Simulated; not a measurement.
Reaction (ligand exchange at the Si–C bond): `CC(C)([SiH3])S` + `[NH2][Zn][OH]` → `[NH2][Zn][O][SiH3]` + `CC(C)S`

Gas-phase electronic energies from the program, PBE0-D4/def2-TZVP geometries. CCSD(T)/CBS adds triple-zeta CCSD(T) − MP2 to the extrapolated MP2 energy (def2 sets, frozen cores). DFT in def2-TZVPP. Scalar relativity is left out up to krypton. Each species was taken in one conformer, which may not be the lowest.

`CC(C)([SiH3])S`:

Cartesian coordinates in Å:
```
C 0.413 0.094 1.422
C 0.142 -0.215 -0.047
C -1.297 -0.679 -0.248
Si 0.459 1.341 -1.091
S 1.317 -1.458 -0.673
H -0.259 0.879 1.785
H 0.241 -0.797 2.035
H 1.443 0.417 1.583
H -1.503 -0.915 -1.293
H -1.491 -1.581 0.343
H -2.003 0.090 0.082
H -0.482 2.396 -0.625
H 0.208 1.062 -2.529
H 1.855 1.815 -0.908
H 0.957 -2.450 0.164
```

`[NH2][Zn][OH]`:

Cartesian coordinates in Å:
```
N -0.508 -0.508 -1.249
Zn 0.056 0.337 0.249
O 0.519 1.371 1.611
H -1.233 -1.200 -1.122
H 0.213 -0.919 -1.825
H 0.954 0.919 2.336
```

`[NH2][Zn][O][SiH3]`:

```xyz
9

N     1.353    2.427   -0.788
Zn    0.346    1.070   -0.147
O    -0.740   -0.112    0.581
Si   -1.063   -1.698    0.651
H     2.333    2.397   -0.541
H     1.294    2.579   -1.786
H    -1.176   -2.302   -0.711
H     0.005   -2.446    1.379
H    -2.351   -1.915    1.363
```

`CC(C)S`:

Cartesian coordinates in Å:
```
C 0.129 -0.792 -1.061
C 0.159 0.473 -0.222
C -0.889 0.462 0.875
S 1.825 0.814 0.433
H 0.873 -0.758 -1.858
H 0.338 -1.669 -0.441
H -0.859 -0.929 -1.511
H -0.015 1.336 -0.873
H -1.889 0.339 0.447
H -0.716 -0.371 1.563
H -0.869 1.386 1.453
H 1.915 -0.290 1.194
```

```
             level  ΔE (kJ/mol)  difference from CCSD(T)/CBS
            PBE-D4       -104.9                         17.3
         r2SCAN-D4       -121.8                          0.4
           PBE0-D4       -115.1                          7.1
           ωB97X-V       -124.1                         -1.9
            B2PLYP       -132.1                         -9.9
               PBE       -112.4                          9.8
            r2SCAN       -123.7                         -1.5
     HF/def2-TZVPP       -166.4                        -44.2
    MP2/def2-TZVPP       -120.8                          1.4
SCS-MP2/def2-TZVPP       -129.9                         -7.7
   CCSD/def2-TZVPP       -130.8                         -8.6
CCSD(T)/def2-TZVPP       -124.4                         -2.2
    MP2/def2-QZVPP       -120.0                          2.2
SCS-MP2/def2-QZVPP       -129.2                         -7.0
     MP2/CBS(def2)       -118.5                          3.7
    CCSD/CBS(def2)       -128.6                         -6.4
       CCSD(T)/CBS       -122.2                            0
```

Largest T1 diagnostic among the species: 0.017.

The D4 term adds +12.1 kJ/mol with B3LYP and +6.6 kJ/mol with PBE0; it sums over pairs of atoms, weighted by their polarisabilities, and B3LYP, whose exchange is more repulsive, gets the larger term. In def2-TZVPP, CCSD(T) changes the Hartree–Fock value by +42.0 kJ/mol (the triples alone add +6.4 kJ/mol) and MP2 changes it by +45.7 kJ/mol.

B3LYP here is the variant with VWN-RPA as its local correlation; programs differ in this.

CCSD(T)/CBS has its own doubt, a few kJ/mol, so smaller differences from it don't rank the levels.

Wall times of runs on species here (6 to 15 atoms): PBE-D4/def2-TZVPP single point (4 runs), 1.6 to 4.4 s each on 2 to 4 threads, plus one NVIDIA H100 GPU for one of the runs; PBE0-D4/def2-TZVPP single point (4 runs), 1.8 to 4.2 s each on 2 to 4 threads, plus one NVIDIA H100 GPU for one of the runs; wB97X-V/def2-TZVPP single point (4 runs), 4.1 to 8 s each on 2 to 4 threads, plus one NVIDIA H100 GPU for one of the runs; MP2/def2-QZVPP single point (2 runs), 6 to 14 s each on 2 to 4 threads, plus one NVIDIA H100 GPU for one of the runs; CCSD(T)/def2-TZVPP single point (2 runs), 5.5 to 59 s each on 2 to 4 threads, plus one NVIDIA H100 GPU for one of the runs; PBE0-D4/def2-TZVP vibrational analysis (3 runs), 65 s to 1.9 min each on 4 threads. They ran on AMD EPYC 7R13 or Arm Neoverse V1 (where recorded). Some hosts and some GPUs were shared, so the times are rough. The program was a development build.
